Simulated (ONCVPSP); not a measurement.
## Th (Z = 90): ONCV pseudisation with PBE, scalar-relativistic reference atom.

Input for ONCVPSP 4.0.1:

```
# ATOM AND REFERENCE CONFIGURATION
# atsym  z   nc   nv     iexc    psfile
  Th 90.00   13    5        4      upf
#
#   n    l    f
    1    0    2.00
    2    0    2.00
    2    1    6.00
    3    0    2.00
    3    1    6.00
    3    2   10.00
    4    0    2.00
    4    1    6.00
    4    2   10.00
    4    3   14.00
    5    0    2.00
    5    1    6.00
    5    2   10.00
    6    0    2.00
    6    1    6.00
    6    2    2.00
    7    0    1.50
    7    1    0.50
#
# PSEUDOPOTENTIAL AND OPTIMIZATION
# lmax
    3
#
#   l,   rc,      ep,       ncon, nbas, qcut
    0    2.35    0.00    4    7    6.30
    1    2.80    0.00    4    8    5.80
    2    4.00    0.00    3    7    3.10
    3    4.15    0.42    5    8    3.10
#
# LOCAL POTENTIAL
# lloc, lpopt,  rc(5),   dvloc0
    4    5    1.80    2.00
#
# VANDERBILT-KLEINMAN-BYLANDER PROJECTORs
# l, nproj, debl
    0    2    0.50
    1    2    1.80
    2    2    0.80
    3    2    1.30
#
# MODEL CORE CHARGE
# icmod, fcfact, rcfact
    0    0.00    0.00
#
# LOG DERIVATIVE ANALYSIS
# epsh1, epsh2, depsh
   -3.00    5.00    0.02
#
# OUTPUT GRID
# rlmax, drl
    6.00    0.01
#
# TEST CONFIGURATIONS
# ncnf
    4
# nvcnf
#   n    l    f
    5
    6    0    2.00
    6    1    6.00
    6    2    2.00
    7    0    2.00
    7    1    0.00
#
    5
    6    0    2.00
    6    1    6.00
    6    2    2.00
    7    0    1.00
    7    1    0.00
#
    5
    6    0    2.00
    6    1    6.00
    6    2    2.00
    7    0    0.00
    7    1    0.00
#
    5
    6    0    2.00
    6    1    6.00
    6    2    2.50
    7    0    1.50
    7    1    0.00
#
```

Command:

```bash
oncvpsp.x < Th.dat > Th.out
```

Resulting log (shortened: citation, most of the input echo, consistency checks and plot data are left out):

```
[... start of the log left out ...]

 for l=   3

    Fraction of norm inside rc  0.263240
    Optimizing pswf for qcut=   3.10 a_B^-1,  ecut=   4.82 Ha
    Residual kinetic energy error=  2.68D-01 Ha

    Energy error per electron        Cutoff
         Ha          eV             Ha
         0.01000     0.27211       16.12
         0.00100     0.02721       19.07
         0.00010     0.00272       21.00
         0.00001     0.00027       25.33

Construct Vanderbilt / Kleinmman-Bylander projectors

B matrix Hermiticity error, ll=   0
   1   2    1.4790E-04

  Orthonormal projector coefficients  6.9667E+00  3.2336E-01

B matrix Hermiticity error, ll=   1
   1   2    4.2210E-05

  Orthonormal projector coefficients  3.4955E+00  5.3839E-01

B matrix Hermiticity error, ll=   2
   1   2   -3.7519E-05

  Orthonormal projector coefficients  1.5863E+00 -5.1397E-01

B matrix Hermiticity error, ll=   3
   1   2    1.1482E-04

  Orthonormal projector coefficients -3.1048E+00 -1.5346E+00
oncvpsp: lschvkbb ERROR   2   0 100
```

The run stopped because the bound-state solver with the separable projectors failed.

The run took about 4.2 s on one core of a shared server CPU.
